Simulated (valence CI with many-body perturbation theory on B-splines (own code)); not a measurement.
**Level structure of Md XCVI**

Method: valence CI with perturbative core correlation (CI+MBPT): four valence electrons over a frozen Dirac-Fock core [He], radial functions for each j: 11 s, 11 p, 10 d, 8 f, 5 g, 2 h, with the one-electron correlation potential Σ1 (screened to all orders), the two-electron term Σ2, the three-electron term Σ3, Breit, model QED; selected single and double excitations, second order for the rest, scaled by the run's own slope (own B-spline code, finite nucleus).

The last digits are not significant, and no measured levels were compared; by estimate large intervals hold to a few tenths of a per cent, small ones and those within an open d or f shell to about a per cent. Among the levels kept, up to 1000 cm⁻¹ of a level comes from second order outside the variational space, and about a tenth of that is noise between levels of different J, which matters for small intervals.

Levels 1 to 45 of 160, with energies above the lowest level, (2s^2 2p1/2^2) J=0. "Leading %" is the weight of the configuration and term that name the level; weights of strongly mixed levels are sums over their largest components and can fall short, so below about 35 % the name and the second component can differ from the true leading terms, or belong to a minority configuration. In the jj column 3d3/2^4 stands for four electrons in 3d with j = 3/2. Lifetimes count E1, E2, E3, M1 and M2 decay at the calculated energies, and are blank where another channel may lead or the interval is too uncertain; long ones can be off by a factor of two.

| No. | Configuration | Term | J | E (× 10³ cm⁻¹) | Leading % | Lifetime | Leading jj | Second component |
| --- | --- | --- | --- | --- | --- | --- | --- | --- |
| 1 | 2s²2p² | ³P | 0 | 0.00 | 67 |  | 2s^2 2p1/2^2 (100 %) | 33 % 2s²2p² ¹S |
| 2 | 2s²2p² | ³P | 1 | 51632 | 100 | 695 fs | 2s^2 2p1/2 2p3/2 (100 %) |  |
| 3 | 2s²2p² | ¹D | 2 | 51744 | 66 | 31.9 ps | 2s^2 2p1/2 2p3/2 (100 %) | 34 % 2s²2p² ³P |
| 4 | 2s2p³ | ³P° | 2 | 55794 | 50 | 12.8 ps | 2s 2p1/2^2 2p3/2 (100 %) | 23 % 2s2p³ ⁵S° |
| 5 | 2s2p³ | ¹P° | 1 | 56914 | 32 | 2.84 fs | 2s 2p1/2^2 2p3/2 (100 %) | 29 % 2s2p³ ³D° |
| 6 | 2s²2p² | ³P | 2 | 103980 | 66 | 214 fs | 2s^2 2p3/2^2 (99 %) | 34 % 2s²2p² ¹D |
| 7 | 2s²2p² | ¹S | 0 | 104800 | 67 | 206 fs | 2s^2 2p3/2^2 (99 %) | 33 % 2s²2p² ³P |
| 8 | 2s2p³ | ⁵S° | 2 | 107180 | 51 | 11.3 fs | 2s 2p1/2 2p3/2^2 (100 %) | 46 % 2s2p³ ³D° |
| 9 | 2s2p³ | ³D° | 3 | 107530 | 100 | 12.0 fs | 2s 2p1/2 2p3/2^2 (100 %) |  |
| 10 | 2s2p³ | ³P° | 0 | 108520 | 100 | 3.69 fs | 2s 2p1/2 2p3/2^2 (100 %) |  |
| 11 | 2s2p³ | ³S° | 1 | 108790 | 54 | 1.87 fs | 2s 2p1/2 2p3/2^2 (100 %) | 44 % 2s2p³ ³D° |
| 12 | 2s2p³ | ¹D° | 2 | 108800 | 74 | 1.89 fs | 2s 2p1/2 2p3/2^2 (100 %) | 21 % 2s2p³ ³D° |
| 13 | 2s2p³ | ³P° | 1 | 108860 | 65 | 3.51 fs | 2s 2p1/2 2p3/2^2 (100 %) | 33 % 2s2p³ ¹P° |
| 14 | 2p⁴ | ³P | 2 | 113200 | 67 | 1.93 fs | 2p1/2^2 2p3/2^2 (99 %) | 33 % 2p⁴ ¹D |
| 15 | 2p⁴ | ¹S | 0 | 114030 | 66 | 1.85 fs | 2p1/2^2 2p3/2^2 (99 %) | 34 % 2p⁴ ³P |
| 16 | 2s2p³ | ³P° | 2 | 160320 | 50 | 3.78 fs | 2s 2p3/2^3 (100 %) | 21 % 2s2p³ ⁵S° |
| 17 | 2s2p³ | ¹P° | 1 | 161440 | 34 | 1.57 fs | 2s 2p3/2^3 (100 %) | 27 % 2s2p³ ³D° |
| 18 | 2p⁴ | ³P | 1 | 165230 | 100 | 1.26 fs | 2p1/2 2p3/2^3 (100 %) |  |
| 19 | 2p⁴ | ¹D | 2 | 165350 | 67 | 1.27 fs | 2p1/2 2p3/2^3 (100 %) | 33 % 2p⁴ ³P |
| 20 | 2s²2p3s | ³P° | 0 | 182850 | 100 | 802 as | 2s^2 2p1/2 3s (100 %) |  |
| 21 | 2s²2p3s | ³P° | 1 | 182870 | 67 | 695 as | 2s^2 2p1/2 3s (100 %) | 33 % 2s²2p3s ¹P° |
| 22 | 2s²2p3p | ³D | 1 | 183990 | 74 | 48.4 fs | 2s^2 2p1/2 3p1/2 (100 %) | 22 % 2s²2p3p ¹P |
| 23 | 2s²2p3p | ³P | 0 | 184740 | 66 | 27.3 fs | 2s^2 2p1/2 3p1/2 (99 %) | 33 % 2s²2p3p ¹S |
| 24 | 2s2p²3s | ⁵P | 1 | 186770 | 38 | 801 as | 2s 2p1/2^2 3s (100 %) | 33 % 2s2p²3s ³S |
| 25 | 2s2p²3s | ³P | 0 | 187320 | 66 | 841 as | 2s 2p1/2^2 3s (99 %) | 32 % 2s2p²3s ¹S |
| 26 | 2s2p²3p | ³P° | 1 | 188050 | 33 | 447 as | 2s 2p1/2^2 3p1/2 (100 %) | 19 % 2s2p²3p ⁵D° |
| 27 | 2s2p²3p | ³P° | 0 | 188090 | 54 | 39.8 fs | 2s 2p1/2^2 3p1/2 (100 %) | 38 % 2s2p²3p ⁵D° |
| 28 | 2s²2p3p | ³D | 2 | 199570 | 51 | 15.7 fs | 2s^2 2p1/2 3p3/2 (100 %) | 33 % 2s²2p3p ¹D |
| 29 | 2s²2p3p | ³P | 1 | 199580 | 50 | 18.1 fs | 2s^2 2p1/2 3p3/2 (100 %) | 30 % 2s²2p3p ³S |
| 30 | 2s²2p3d | ³F° | 2 | 200330 | 75 | 1.02 fs | 2s^2 2p1/2 3d3/2 (100 %) | 20 % 2s²2p3d ¹D° |
| 31 | 2s²2p3d | ³D° | 1 | 200570 | 50 | 112 as | 2s^2 2p1/2 3d3/2 (100 %) | 33 % 2s²2p3d ¹P° |
| 32 | 2s2p²3p | ³P° | 2 | 203470 | 36 | 2.11 fs | 2s 2p1/2^2 3p3/2 (92 %) | 16 % 2s2p²3p ⁵P° |
| 33 | 2s2p²3p | ³D° | 1 | 203600 | 29 | 721 as | 2s 2p1/2^2 3p3/2 (100 %) | 22 % 2s2p²3p ¹P° |
| 34 | 2s²2p3d | ³F° | 3 | 203930 | 45 | 180 as | 2s^2 2p1/2 3d5/2 (100 %) | 33 % 2s²2p3d ¹F° |
| 35 | 2s²2p3d | ³P° | 2 | 203950 | 44 | 192 as | 2s^2 2p1/2 3d5/2 (92 %) | 33 % 2s²2p3d ³D° |
| 36 | 2s2p²3d | ³D | 1 | 204290 | 49 | 1.07 fs | 2s 2p1/2^2 3d3/2 (100 %) | 32 % 2s2p²3d ⁵F |
| 37 | 2s2p²3d | ³D | 2 | 204320 | 30 | 946 as | 2s 2p1/2^2 3d3/2 (100 %) | 16 % 2s2p²3d ³F |
| 38 | 2s2p²3d | ³D | 3 | 207780 | 40 | 180 as | 2s 2p1/2^2 3d5/2 (100 %) | 15 % 2s2p²3d ⁵D |
| 39 | 2s2p²3d | ³D | 2 | 207960 | 27 | 179 as | 2s 2p1/2^2 3d5/2 (100 %) | 23 % 2s2p²3d ³F |
| 40 | 2p⁴ | ³P | 0 | 218120 | 66 | 944 as | 2p3/2^4 (100 %) | 34 % 2p⁴ ¹S |
| 41 | 2s²2p3s | ³P° | 2 | 235460 | 99 | 1.12 fs | 2s^2 2p3/2 3s (99 %) |  |
| 42 | 2s²2p3s | ¹P° | 1 | 235570 | 66 | 575 as | 2s^2 2p3/2 3s (99 %) | 33 % 2s²2p3s ³P° |
| 43 | 2s²2p3p | ³D | 2 | 236890 | 48 | 23.5 fs | 2s^2 2p3/2 3p1/2 (98 %) | 33 % 2s²2p3p ¹D |
| 44 | 2s²2p3p | ³P | 1 | 236890 | 49 | 21.8 fs | 2s^2 2p3/2 3p1/2 (98 %) | 28 % 2s²2p3p ³S |
| 45 | 2s2p²3s | ⁵P | 2 | 238220 | 83 | 1.32 fs | 2s 2p1/2 2p3/2 3s (99 %) | 8 % 2s2p²3s ³P |

The ionisation energy to 2s²2p ²P°1/2 of the next ion comes out as 39455 eV (NIST: 39500 ± 400 eV (theoretical)). All 160 levels together are meant to be complete up to 271270 × 10³ cm⁻¹.

The run behind this needed 76 s of wall time on one thread of AMD EPYC 7R43 (Zen 3). The host was shared with other jobs.
